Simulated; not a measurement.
**Match the barriers**

Saddle point of CH$_{10}$F$_{2}$O$_{2}$Si$_{2}$, singlet (CH₆F₂Si₂ ([CH3][Si]([F])([F])[SiH3]) + H₂O + H₂O → CH₄F₂OSi ([CH3][Si]([OH])([F])[F]) + SiH₄ + H₂O; bonds formed: Si1–O7, Si2–H8, H6–O9; bonds broken: Si1–Si2, H6–O7, H8–O9), PBE0-D4/def2-TZVP structure:

```tsv
atom	x (Å)	y (Å)	z (Å)
Si1	-0.4291	0.5842	0.0554
Si2	1.5842	-0.3854	-1.2104
F3	-1.9487	0.2826	-0.4369
F4	-0.0752	1.6700	-1.1357
C5	-0.3026	1.7921	1.4696
H6	-0.7835	-1.9327	0.1070
O7	-0.3229	-0.8816	1.0619
H8	-0.0869	-1.2976	-1.1267
O9	-0.8250	-2.2131	-0.8929
H10	2.2330	-1.7187	-1.0344
H11	2.3060	0.5345	-0.2805
H12	1.7775	0.0845	-2.6030
H13	-0.8772	1.4834	2.3470
H14	-0.6464	2.7782	1.1553
H15	0.7423	1.8902	1.7778
H16	-0.6545	-0.7558	1.9551
H17	-1.6911	-1.9152	-1.2084
```

Computed with an electronic-structure code (basis: def2-TZVPP, with def2-QZVPP for the basis limit); correlated methods freeze the cores. Extrapolation: Hartree–Fock as exp(−7.88 √X), correlation as X^−2.97. Four methods, as single points on the PBE0-D4 structures, gave these electronic barriers from the start structure: 93.2, 174.0, 222.5, 299.7 kJ/mol.

**Question.** The methods were, in alphabetical order, BHLYP-D4, HF, PBE0-D4, SPW92. Which gave which? (A judgement: the text doesn't fix the answer.)

**Answer.** The calculation gives: SPW92 93.2; PBE0-D4 174.0; BHLYP-D4 222.5; HF 299.7 kJ/mol. For comparison, CCSD(T) at an estimated basis limit (MP2 extrapolated from triple and quadruple zeta, plus CCSD(T) − MP2 in triple zeta) gives 198.2 kJ/mol.

No T1 diagnostic of these runs exceeds 0.013.

Labels in which every atom is bracketed show which atoms are joined, not bond orders.

For scale, one of the runs: CCSD(T)/def2-TZVPP, 379 basis functions, launched by `dft run in.yaml --threads 4 --pin off --events-out ev --progress --plain --max-ram 46080MiB --backend cuda --devices 0, --max-vram 37GiB`. Time: 17 s of wall clock on 4 CPU threads of an AMD EPYC 7R13 and a share of one NVIDIA H100; the host was shared. Peak host memory: 0.91 GiB.
